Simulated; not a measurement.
The numbers below are computed, except where a source is named.
All-electron atom: Tb2+ in [Xe] 4f9.

Level of theory: scalar-relativistic Kohn-Sham, SCAN, spin-polarised, spherical densities, finite nucleus; open shells are filled with parallel spins first (spin-orbit coupling, left out, can overturn this in heavy ions); meta-GGA in the generalised Kohn-Sham scheme; Fermi nuclear charge, rms radius 5.06 fm (a radial shooting solver on a logarithmic mesh with Libxc functionals).

Energy parts (hartree):
| part | energy |
|---|---|
| total | -11709.3768 |
| kinetic | 12601.5952 |
| electron-nucleus | -28582.9497 |
| Hartree | 4528.9186 |
| exchange-correlation | -256.9409 |

Orbitals (lengths in bohr, moments of r in powers of bohr; r(max) is where P^2 peaks):
| orbital | occ. | eigenvalue (hartree) | <r^4> | r(max) | <r^2> |
|---|---|---|---|---|---|
| 1s up | 1 | -1908.800 | 1.064e-06 | 0.01364 | 0.0006317 |
| 1s down | 1 | -1908.800 | 1.064e-06 | 0.01364 | 0.0006317 |
| 2s up | 1 | -317.6527 | 0.0001681 | 0.07742 | 0.009880 |
| 2s down | 1 | -317.6496 | 0.0001680 | 0.07742 | 0.009879 |
| 2p up | 3 | -282.1656 | 0.0001263 | 0.06281 | 0.007988 |
| 2p down | 3 | -282.1633 | 0.0001263 | 0.06281 | 0.007987 |
| 3s up | 1 | -71.22215 | 0.006443 | 0.2194 | 0.06532 |
| 3s down | 1 | -71.13973 | 0.006420 | 0.2193 | 0.06521 |
| 3p up | 3 | -60.19996 | 0.006789 | 0.2156 | 0.06565 |
| 3p down | 3 | -60.11488 | 0.006761 | 0.2155 | 0.06552 |
| 3d up | 5 | -45.84039 | 0.005424 | 0.1767 | 0.05520 |
| 3d down | 5 | -45.77122 | 0.005392 | 0.1766 | 0.05504 |
| 4s up | 1 | -14.72838 | 0.1587 | 0.5052 | 0.3305 |
| 4s down | 1 | -14.53959 | 0.1594 | 0.5049 | 0.3310 |
| 4p up | 3 | -11.08193 | 0.2088 | 0.5272 | 0.3737 |
| 4p down | 3 | -10.89301 | 0.2104 | 0.5270 | 0.3746 |
| 4d up | 5 | -6.06887 | 0.3320 | 0.5471 | 0.4513 |
| 4d down | 5 | -5.87631 | 0.3394 | 0.5471 | 0.4543 |
| 5s up | 1 | -2.30854 | 5.677 | 1.172 | 1.950 |
| 5s down | 1 | -2.26023 | 6.130 | 1.190 | 2.028 |
| 5p up | 3 | -1.45160 | 11.58 | 1.340 | 2.730 |
| 5p down | 3 | -1.41675 | 12.21 | 1.360 | 2.807 |
| 4f up | 7 | -0.67963 | 3.080 | 0.5549 | 1.015 |
| 4f down | 2 | -0.49974 | 5.219 | 0.5582 | 1.214 |

The highest occupied level is 4f down at -13.599 eV. Spin moment in Bohr magnetons: 5. The density falls to 0.001 e/bohr^3 at r = 3.41 bohr. The spin density at the nucleus is 6.48 e/bohr^3 (1s 0.04, 2s -1.22, 3s -17.18, 4s 5.88, 5s 18.96). Summed over all electrons, <r^2> = 38.70 bohr^2, which gives a Langevin (diamagnetic) susceptibility term of -30.7 x 10^-6 cm^3/mol.

The run behind this took 0.27 s on one thread (processor not recorded).
